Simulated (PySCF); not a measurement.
Isomers of C4H12N2Si2.

All values: PBE0/pcSseg-1 (PySCF) at GFN2-xTB geometries, gas phase, one conformer each.

Problem. Rank by HOMO energy, highest first.
A. `[CH3:1][N:2]([CH3:3])[Si@@:4]([CH3:5])([SiH3:6])[C:7]#[N:8]` with C1–N2–Si4–C5 -169°
B. `[N:1]#[C:2][SiH2:3][CH2:4][NH:5][CH2:6][CH2:7][SiH3:8]` with C2–Si3–C4–N5 73°, Si3–C4–N5–C6 -63°, C4–N5–C6–C7 -179°, N5–C6–C7–Si8 176°
C. `[CH2:1]=[CH:2][Si@@H:3]1[N:4]([CH3:5])[CH2:6][Si@@H:7]1[NH2:8]` with C1–C2–Si3–N4 -153°, C6–Si7–N8–H -58° and 81°, C2–Si3–N4–C5 64°, Si3–N4–C6–Si7 9°, N4–C6–Si7–N8 109°, C2–Si3–Si7–C6 111°
D. `[CH3:1][Si:2]([CH3:3])([CH2:4][C:5]#[N:6])[SiH2:7][NH2:8]` with C1–Si2–C4–C5 69°, C1–Si2–Si7–N8 -117°, Si2–Si7–N8–H -175° and 47°

Solution. C (-6.05 eV), B (-6.57 eV), A (-6.85 eV), D (-7.28 eV).

Problem. Rank by the lowest IAO charge on any atom, highest value first.
A. `[N:1]#[C:2][SiH2:3][CH2:4][NH:5][CH2:6][CH2:7][SiH3:8]` with C2–Si3–C4–N5 73°, Si3–C4–N5–C6 -63°, C4–N5–C6–C7 -179°, N5–C6–C7–Si8 176°
B. `[CH2:1]=[CH:2][Si@@H:3]1[N:4]([CH3:5])[CH2:6][Si@@H:7]1[NH2:8]` with C1–C2–Si3–N4 -153°, C6–Si7–N8–H -58° and 81°, C2–Si3–N4–C5 64°, Si3–N4–C6–Si7 9°, N4–C6–Si7–N8 109°, C2–Si3–Si7–C6 111°
C. `[CH3:1][Si:2]([CH3:3])([CH2:4][C:5]#[N:6])[SiH2:7][NH2:8]` with C1–Si2–C4–C5 69°, C1–Si2–Si7–N8 -117°, Si2–Si7–N8–H -175° and 47°
D. `[CH3:1][SiH2:2][NH:3][CH2:4][CH2:5][SiH2:6][C:7]#[N:8]` with C1–Si2–N3–C4 -170°, Si2–N3–C4–C5 -38°, N3–C4–C5–Si6 -177°, C4–C5–Si6–C7 179°

Solution. A (-0.535 e), D (-0.721 e), B (-0.822 e), C (-0.839 e).

All values together:

```
                   SMILES  μ (D)  HOMO (eV)  LUMO (eV)  lowest IAO charge (e)  highest IAO charge (e)  lowest Hirshfeld charge (e)  highest Hirshfeld charge (e)
C=C[Si@@H]1N(C)C[Si@@H]1N   1.46      -6.05      -0.68             -0.822 (N)             +0.731 (Si)                   -0.318 (N)                   +0.304 (Si)
      C[SiH2]NCC[SiH2]C#N   4.95      -6.90      -0.36             -0.721 (C)             +0.891 (Si)                   -0.245 (N)                   +0.398 (Si)
CN(C)[Si@@](C)([SiH3])C#N   4.10      -6.85      -0.63             -0.710 (C)             +0.878 (Si)                   -0.217 (N)                   +0.368 (Si)
      N#C[SiH2]CNCC[SiH3]   3.88      -6.57      -0.45             -0.535 (C)             +0.709 (Si)                   -0.200 (N)                   +0.376 (Si)
    C[Si](C)(CC#N)[SiH2]N   3.26      -7.28      -0.40             -0.839 (N)             +0.783 (Si)                   -0.321 (N)                   +0.337 (Si)
```

Conformers: `[CH2:1]=[CH:2][Si@@H:3]1[N:4]([CH3:5])[CH2:6][Si@@H:7]1[NH2:8]` with C1–C2–Si3–N4 -153°, C6–Si7–N8–H -58° and 81°, C2–Si3–N4–C5 64°, Si3–N4–C6–Si7 9°, N4–C6–Si7–N8 109°, C2–Si3–Si7–C6 111°; `[CH3:1][SiH2:2][NH:3][CH2:4][CH2:5][SiH2:6][C:7]#[N:8]` with C1–Si2–N3–C4 -170°, Si2–N3–C4–C5 -38°, N3–C4–C5–Si6 -177°, C4–C5–Si6–C7 179°; `[CH3:1][N:2]([CH3:3])[Si@@:4]([CH3:5])([SiH3:6])[C:7]#[N:8]` with C1–N2–Si4–C5 -169°; `[N:1]#[C:2][SiH2:3][CH2:4][NH:5][CH2:6][CH2:7][SiH3:8]` with C2–Si3–C4–N5 73°, Si3–C4–N5–C6 -63°, C4–N5–C6–C7 -179°, N5–C6–C7–Si8 176°; `[CH3:1][Si:2]([CH3:3])([CH2:4][C:5]#[N:6])[SiH2:7][NH2:8]` with C1–Si2–C4–C5 69°, C1–Si2–Si7–N8 -117°, Si2–Si7–N8–H -175° and 47°.

Cost: 5 timed runs behind this (PBE0/pcSseg-1 NMR shielding; inputs of 20 atoms) took 40 to 76 s of wall time each (median 72 s), on one thread of various Arm Neoverse processors. The hosts were shared with other jobs, which can slow a run.
